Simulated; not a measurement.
Reaction (isomerisation): `F/C=C/C(F)=C\F` → `FC1=CCC1(F)F`

Isolated molecules relaxed with PBE0-D4/def2-TZVP; ΔE leaves out vibrations. CCSD(T)/CBS is the MP2 limit (def2-TZVPP, def2-QZVPP) plus CCSD(T) − MP2 in def2-TZVPP, frozen cores. Functionals use def2-TZVPP. B3LYP here is the variant with VWN-RPA as its local correlation; programs differ in this. HSE06 is defined as in plane-wave codes. Each species was taken in one conformer, which may not be the lowest.

```csv
level,ΔE (kJ/mol),difference from CCSD(T)/CBS
LDA (SPW92),-20.0,-4.7
ωB97X-V,-24.6,-9.3
B3LYP,11.9,27.2
r2SCANh,-8.7,6.6
HSE06,-17.4,-2.1
BHLYP,-1.4,13.9
CAM-B3LYP,-2.2,13.1
LC-ωPBE,-35.1,-19.8
HF/def2-SVP,-4.6,10.7
CCSD/def2-SVP,-11.9,3.4
CCSD(T)/CBS,-15.3,0
```

Largest T1 diagnostic among the species: 0.013.

From r2SCAN to r2SCAN0 (25 % exact exchange), in def2-TZVPP and without D4, ΔE moves by −12.2 kJ/mol. Leaving LDA and LC-ωPBE aside and taking each functional with its dispersion term where it has one, the values, not all of them listed here, spread over 51.7 kJ/mol, from PBE-QIDH to BLYP-D4. LDA lies −16.1 kJ/mol from PBE without D4.

CCSD(T)/CBS has its own doubt, a few kJ/mol and more with outer-core shells, so smaller differences from it don't rank the levels.

Wall-clock times of runs on species here (10 atoms): BLYP-D4/def2-TZVPP single point (2 runs), 2.1 to 2.8 s each; wB97X-V/def2-TZVPP single point (2 runs), 8 s each; MP2/def2-QZVPP single point (2 runs), 29 to 30 s each; CCSD(T)/def2-TZVPP single point (2 runs), 5.6 to 6.1 min each. They ran on 4 threads of Arm Neoverse V1. The hosts were shared, so the times are rough. The program was a development build.
